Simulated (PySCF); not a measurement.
Species: C₃H₁₁N₃Si.
Bonds: N1–C2, C2–Si3, Si3–N4, N4–C5, C5–C6, C6–N7, Si3–N7. Hydrogens: H8, H9 on N1; H10, H11 on C2; H12 on Si3; H13 on N4; H14, H15 on C5; H16, H17 on C6; H18 on N7.

The same species was optimised twice, with GFN2-xTB and with PBE0-D3(BJ)/def2-SVP (PySCF), and the same property calculations (PySCF, gas phase) were run on both structures.

```
      coordinate  GFN2-xTB  PBE0-D3(BJ)/def2-SVP  change
      Si3–N7 (Å)     1.722                 1.742  +0.020
      Si3–N4 (Å)     1.720                 1.740  +0.020
      C2–Si3 (Å)     1.905                 1.888  -0.017
       N4–C5 (Å)     1.446                 1.454  +0.008
       C6–N7 (Å)     1.447                 1.453  +0.006
       C5–C6 (Å)     1.527                 1.529  +0.002
       N1–C2 (Å)     1.465                 1.466  +0.001
   C2–Si3–N4 (°)     112.6                 115.8    +3.2
   C2–Si3–N7 (°)     118.5                 115.5    -3.0
   Si3–N4–C5 (°)     109.4                 110.9    +1.5
   Si3–N7–C6 (°)     111.7                 110.7    -1.0
   N1–C2–Si3 (°)     112.5                 113.0    +0.5
   N4–Si3–N7 (°)      92.9                  92.4    -0.5
    C5–C6–N7 (°)     106.2                 106.0    -0.2
    N4–C5–C6 (°)     105.9                 106.1    +0.2
N1–C2–Si3–N4 (°)       173                   175      +2
```

Rotational constants: A = 4832, B = 1379, C = 1188 MHz (GFN2-xTB) against A = 4662, B = 1387, C = 1200 MHz (PBE0-D3(BJ)/def2-SVP). Point groups within 0.08 Å: C1 and C1.

On the GFN2-xTB structure: HOMO (eV) -6.07 [PBE0/pcSseg-1]; LUMO (eV) 0.83 [PBE0/pcSseg-1]; dipole (D) 1.53 [PBE0/pcSseg-1]; GIAO shielding of N1 (ppm) 254.3 [PBE0/pcSseg-1]; GIAO shielding of C2 (ppm) 151.3 [PBE0/pcSseg-1]; GIAO shielding of Si3 (ppm) 364.1 [PBE0/pcSseg-1]; GIAO shielding of N4/N7 (mean) (ppm) 241.2 [PBE0/pcSseg-1]; GIAO shielding of C5/C6 (mean) (ppm) 139.9 [PBE0/pcSseg-1].

**Question.** What do these properties become on the PBE0-D3(BJ)/def2-SVP structure?

**Answer.** 
```tsv
property	level	on GFN2-xTB	on PBE0-D3(BJ)/def2-SVP	change
HOMO (eV)	PBE0/pcSseg-1	-6.07	-6.05	+0.02
LUMO (eV)	PBE0/pcSseg-1	0.83	0.83	0.00
dipole (D)	PBE0/pcSseg-1	1.53	1.51	-0.02
energy, GFN2-xTB geometry as zero (kcal/mol)	PBE0/pcSseg-1	0.0	-2.4	-2.4
GIAO shielding of N1 (ppm)	PBE0/pcSseg-1	254.3	256.3	+2.0
GIAO shielding of C2 (ppm)	PBE0/pcSseg-1	151.3	150.3	-1.0
GIAO shielding of Si3 (ppm)	PBE0/pcSseg-1	364.1	363.2	-0.9
GIAO shielding of N4/N7 (mean) (ppm)	PBE0/pcSseg-1	241.2	240.0	-1.2
GIAO shielding of C5/C6 (mean) (ppm)	PBE0/pcSseg-1	139.9	137.7	-2.2
```

The heavy atoms differ by 0.084 Å rms after alignment. Among bonds between heavy atoms Si3–N4 and Si3–N7 change most and about equally (+0.020 Å). Changes are differences of the printed values. Neither structure is proved a minimum here.

Wall-clock times with 18 atoms in the input: PBE0/pcSseg-1 NMR shielding (2 runs), 23 s each; PBE0-D3(BJ)/def2-SVP geometry optimisation, 98 s. They ran on one thread of Arm Neoverse V1. This isn't a like-for-like benchmark. The hosts were shared with other jobs.
